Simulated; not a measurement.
Results of a calculation; reference values are marked as such.
No85+, 17 electrons, occupied as [Ne] 3s2 3p5 (the NIST ground configuration). Code: a radial shooting solver on a logarithmic mesh with Libxc functionals. Model: non-relativistic Kohn-Sham, PBE, spin-polarised, spherical densities, point nucleus; open shells are filled with parallel spins first (spin-orbit coupling, left out, can overturn this in heavy ions); relativity is left out, which matters for an element this heavy.

Normalised radial functions P(r) = r R(r), r in bohr:

```
   r/bohr * 2s down, o 3s up (the largest magnitude, 4.31, reaches the edge; | marks zero, & curves that meet)
0.0006843                             |o *
0.0008493                             | o*
 0.001054                             | o *
 0.001308                             |  o *
 0.001624                             |  o  *
 0.002015                             |   o  *
 0.002501                             |   o   *
 0.003104                             |    o    *
 0.003852                             |     o    *
 0.004781                             |     o     *
 0.005934                             |      o     *
 0.007364                             |      o      *
 0.009213                             |      o     *
  0.01143                             |     o     *
  0.01419                             |   o    *
  0.01761                             |o  *
  0.02186                          &  |
  0.02713                  *   o      |
  0.03367          *        o         |
  0.04179    *            o           |
  0.05186  *                o         |
  0.06437    *                   o    |
  0.07989         *                   |   o
  0.09915                *            |            o
    0.124                       *     |                  o
    0.154                           * |                 o
   0.1911                            *|            o
   0.2371                             *      o
   0.2943                             *  o
   0.3653                             *o
   0.4533                             &
```

2s down: eigenvalue -29671 eV, 1 radial node at r = 0.0198 bohr, <r> = 0.0611 bohr, 90 % of the charge inside 0.0933 bohr. 3s up: eigenvalue -12337.3 eV, 2 radial nodes at r = 0.0189, 0.0727 bohr, <r> = 0.143 bohr, 90 % of the charge inside 0.206 bohr.

Run time: the run behind this took 0.08 s on one thread (processor not recorded).
